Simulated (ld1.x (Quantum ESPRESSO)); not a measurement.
# Ra PAW: all-electron and pseudo phase curves

- Element: Ra
- Generator: ld1.x (Quantum ESPRESSO) 7.5
- Type: PAW
- Functional: revPBE
- Relativity: scalar-relativistic
- Frozen core: [Xe] 4f14 5d10
- Valence charge: 10
- Reference configuration: 6s2 6p6 6d0 7s1 7p0 (charge +1)
- Partial waves: 6s (bound): rcut 2.15, rcutus 2.75 bohr; 7s (bound): rcut 2.15, rcutus 2.75 bohr; 6p (bound): rcut 3.45, rcutus 3.95 bohr; 7p (bound, empty): rcut 3.45, rcutus 3.95 bohr; 6d (bound, empty): rcut 2.80, rcutus 3.90 bohr; 6d channel at 2.1 Ry: rcut 2.80, rcutus 3.90 bohr
- Local potential: all-electron potential smoothed inside 3.75 bohr (lloc = -2)
- Core correction: a·sin(br)/r model core, default radius (core density twice the valence density)
- Augmentation charge: BESSEL, radius 2.10 bohr

The phase is arctan(r·u′/u) with u = r·R(r), unwrapped; energies in Ry, scanned from -5 to 5 Ry. A pole is an energy at which the radial function vanishes at the test radius. The pseudo phase is shifted by a multiple of π to meet the all-electron one at the reference energy, and phase errors are pseudo minus all-electron; the curves can meet again beyond the range given. Levels narrower than the energy grid can be missing from the lists of poles. n/a: not evaluated, since a narrow level or a reset projector energy made the automatic matching unsafe.

Q: For each channel, where are the poles, and over which energies does the pseudopotential scatter like the atom?

A:

```json
{"channel": "s", "radius (bohr)": "4.28", "reference energy (Ry)": "-0.56", "poles, all-electron": "0.26, 3.89", "poles, pseudo": "0.26, 3.77", "unbroken range about the reference energy with phases within 0.05 rad": "n/a", "phase error 1 Ry above the reference energy (rad)": "n/a"}
{"channel": "p", "radius (bohr)": "4.28", "reference energy (Ry)": "-0.34", "poles, all-electron": "-1.59, 1.13", "poles, pseudo": "-1.59, 1.08, 4.64", "unbroken range about the reference energy with phases within 0.05 rad": "below 2.0", "phase error 1 Ry above the reference energy (rad)": "-0.006"}
{"channel": "d", "radius (bohr)": "4.28", "reference energy (Ry)": "-0.44", "poles, all-electron": "-0.11, 2.60", "poles, pseudo": "-0.11, 2.61", "unbroken range about the reference energy with phases within 0.05 rad": "below 0.8", "phase error 1 Ry above the reference energy (rad)": "+0.018"}
```

Phases in the s channel:

```
E (Ry)  all-electron  pseudo
 -5.00         1.456   1.456
 -4.48         1.448   1.448
 -3.96         1.438   1.438
 -3.44         1.423   1.423
 -2.92        -1.712  -1.712
 -2.40        -1.755  -1.755
 -1.88        -1.799  -1.799
 -1.36        -1.891  -1.891
 -0.84        -2.306  -2.306
 -0.32        -4.378  -4.378
  0.20        -4.696  -4.696
  0.72        -4.814  -4.814
  1.24        -4.961  -4.962
  1.76        -5.665  -5.693
  2.28        -7.493  -7.508
  2.80        -7.725  -7.732
  3.32        -7.803  -7.811
  3.84        -7.850  -7.860
  4.36        -7.888  -7.905
  4.88        -7.931  -7.971
```

The calculation behind this took 2.9 s on one thread (processor not recorded).
